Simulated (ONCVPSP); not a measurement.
# Po: ONCV pseudisation with PW91, scalar-relativistic reference atom.

| Item | Value |
| --- | --- |
| Element | polonium (Po) |
| Generator | ONCVPSP 4.0.1 |
| Type | optimised norm-conserving Vanderbilt (ONCV) |
| Functional | PW91 |
| Relativity | scalar-relativistic |
| Frozen core | [Xe] 4f14 5d10 |
| Valence charge | 6 |
| Reference configuration | 6s2 6p4 |
| Partial waves | 6s: rc 1.00 bohr, ncon 4, nbas 8, qcut 5.3 1/bohr, 1 projector; 6p: rc 1.80 bohr, ncon 4, nbas 8, qcut 4.8 1/bohr, 2 projectors, debl 0.5 Ha; d scattering state at 0.03 Ha: rc 1.50 bohr, ncon 5, nbas 8, qcut 6.9 1/bohr, 2 projectors, debl 1.1 Ha |
| Local potential | polynomial inside 0.70 bohr (lpopt 5, dvloc0 4 Ha) |
| Core correction | Teter function, fcfact 2.25, rcfact 1 |

Problem. Does this generation succeed?

Solution. No. ONCVPSP 4.0.1 stopped with "optimize: ERROR ps0norm > uunorm, code will stop": the continuity conditions at rc already need more norm inside rc than the all-electron wave has, so norm conservation cannot be met. It happened in the s channel.

Timing: the ONCVPSP run behind this lasted 0.49 s of wall time on one thread (processor not recorded).
